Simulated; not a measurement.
Cu(CO)Br (CuCBrO). Charge 0, multiplicity 3. Geometry PBE0-D4/def2-SVP, that of the neutral singlet; atoms count from 1.

| atom | x (Å) | y (Å) | z (Å) |
| --- | --- | --- | --- |
| Cu1 | 0.2930 | 0.3667 | -0.4340 |
| C2 | -0.5574 | -0.6557 | 0.8080 |
| O3 | -1.0757 | -1.3042 | 1.5737 |
| Br4 | 1.3400 | 1.5932 | -1.9477 |

At PBE0-D4/def2-TZVP a singlet of charge 0 lies 4.02 eV below the triplet at the same geometry.

Question: Estimate the Mulliken populations from the PBE0/def2-TZVP orbitals of the program.

Answer: 
| atom | charge (e) | spin (α − β) | d electrons |
| --- | --- | --- | --- |
| Cu1 | 0.53 | 1.00 | 9.37 |
| C2 | -0.28 | 0.59 | – |
| O3 | -0.05 | 0.21 | – |
| Br4 | -0.19 | 0.19 | – |
Mulliken values and Mayer orders depend strongly on the basis.

Question: Where does the spin sit?

Answer: Summed by element: Cu 1.00, C 0.59, O 0.21, Br 0.19, of 2 unpaired in all. Largest on single atoms: Cu1 1.00, C2 0.59, O3 0.21.

Question: And the Mayer bond orders between bonded heavy atoms (over 0.3)?

Answer: Cu1–C2 0.98 (1.82 Å); Cu1–Br4 1.18 (2.21 Å); C2–O3 2.18 (1.13 Å).
